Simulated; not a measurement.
Reactions of BF2H2OP, SMILES `FB(F)OP`.

Calculated with an electronic-structure code (gas phase, PBE0-D4/def2-TZVP geometries, no zero-point term in ΔE). CCSD(T)/CBS adds triple-zeta CCSD(T) − MP2 to the extrapolated MP2 energy (def2 sets, frozen cores). This one scheme is used for every species. Functionals use def2-TZVPP. B3LYP here is the variant with VWN-RPA as its local correlation; programs differ in this. For As, Br outer-core shells are correlated without core-valence functions, which leaves a few kJ/mol of doubt a bond. Scalar relativity is left out up to krypton. One conformer a species, not always the lowest.

| reaction | B3LYP-D4 (kcal/mol) | B2PLYP (kcal/mol) | r2SCAN-D4 (kcal/mol) |
| --- | --- | --- | --- |
| `FB(F)OP` + PH₃ → `PP` + `OB(F)F` | -5.9 | -5.9 | -8.1 |
| `FB(F)OP` + `N[SiH2]C(O)F` → `OC(F)B(F)F` + `N[SiH2]OP` | 2.5 | 1.8 | 3.2 |
| `FB(F)OP` + `BC#C` → `C#CBP` + `OB(F)F` | -13.1 | -13.3 | -16.5 |
| `FB(F)OP` + `F[Si](F)(F)[SiH3]` → `FB(F)[Si](F)(F)F` + `[SiH3]OP` | 13.7 | 13.1 | 15.3 |
| `FB(F)OP` + `C[SiH2]Br` → `FB(F)Br` + `C[SiH2]OP` | 13.6 | 13.8 | 13.8 |
| `FB(F)OP` + `F[SiH2]F` → `FB(F)F` + `F[SiH2]OP` | 4.0 | 4.2 | 4.0 |
| `FB(F)OP` + `[CH3][ZnH]` → `[CH3][Zn][PH2]` + `OB(F)F` | -18.3 | -19.2 | -20.9 |
| `FB(F)OP` + `O[AsH2]` → `PO[AsH2]` + `OB(F)F` | -2.9 | -2.9 | -2.7 |
| `FB(F)OP` + `C[SiH](C)O[SiH3]` → `C[SiH](C)OP` + `FB(F)O[SiH3]` | 0.4 | 0.4 | 0.2 |
| `FB(F)OP` + `O[SiH2][SiH3]` → `FB(F)[SiH3]` + `O[SiH2]OP` | 4.9 | 4.2 | 5.7 |

Q: Give the CCSD(T)/CBS values in the same order. (An estimate is asked.)

A: The calculation gave: -7.3, 1.6, -14.4, 13.1, 13.6, 4.0, -21.2, -3.3, 0.0, 3.7 kcal/mol.

Largest T1 diagnostic: 0.017, for `C#CBP`.

Wall-clock times of runs on species here (4 to 15 atoms): PBE0-D4/def2-TZVPP single point (28 runs), 0.35 to 15 s each on 2 to 4 threads, plus one NVIDIA H100 GPU for one of the runs; PBE0-D4/def2-TZVP vibrational analysis (23 runs), 4.1 s to 3.1 min each on 2 to 4 threads. They ran on various AMD EPYC, Arm Neoverse and Intel Xeon processors (where recorded). Some hosts and some GPUs were shared with other jobs. The program was a development build.
